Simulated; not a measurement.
Isolated molecules relaxed with PBE0-D4/def2-TZVP; ΔE leaves out vibrations. CCSD(T)/CBS adds triple-zeta CCSD(T) − MP2 to the extrapolated MP2 energy (def2 sets, frozen cores). This one scheme is used for every species, atoms too. For atomizations the MP2-based limit and the directly extrapolated one differ by several kJ/mol either way, and by 10 to 25 for some Ge, Se and Sn compounds, so smaller differences from it don't rank the levels. Functionals use def2-TZVPP. No spin–orbit coupling; open shells (•) take unrestricted orbitals. Spin–orbit coupling would lower the free atoms: a little for C, F, S, Si. One conformer a species, not always the lowest.

Reaction (atomization): `N[SiH2]C(F)S` → C• + F• + 6 H• + N• + S• + Si•

CCSD(T)/CBS gives +3706.6 kJ/mol.

(1) Another level gave +3702.6 kJ/mol. Which?
A. CCSD(T)/def2-TZVPP
B. r2SCAN0-D4/def2-TZVPP
C. r2SCAN-D4/def2-TZVPP
D. B2PLYP/def2-TZVPP

Largest T1 diagnostic among the species: 0.012.

Answers

(1) C. r2SCAN-D4 3702.6, CCSD(T)/def2-TZVPP 3586.1, B2PLYP 3651.2, r2SCAN0-D4 3635.2 kJ/mol.

From r2SCAN to r2SCAN0 (25 % exact exchange), in def2-TZVPP and without D4, ΔE moves by −68.5 kJ/mol: exact exchange takes away binding that semilocal exchange gives to molecules. Leaving LDA and LC-ωPBE aside and taking each functional with its dispersion term where it has one, the values, not all of them listed here, spread over 190.9 kJ/mol, from BHLYP-D4 to PBE-D4. LDA lies +532.2 kJ/mol from PBE without D4, its usual overbinding.

Wall times of runs on species here (11 atoms): PBE-D4/def2-TZVPP single point, 1.4 s; PBE0-D4/def2-TZVPP single point, 1.9 s; BHLYP-D4/def2-TZVPP single point, 1.9 s; r2SCAN0-D4/def2-TZVPP single point, 2.7 s; PBE0-D4/def2-TZVP relaxation, 34 s; PBE0-D4/def2-TZVP vibrational analysis, 88 s. They ran on 4 threads of Intel Xeon 6975P-C. The hosts were shared, so the times are rough. The program was a development build.
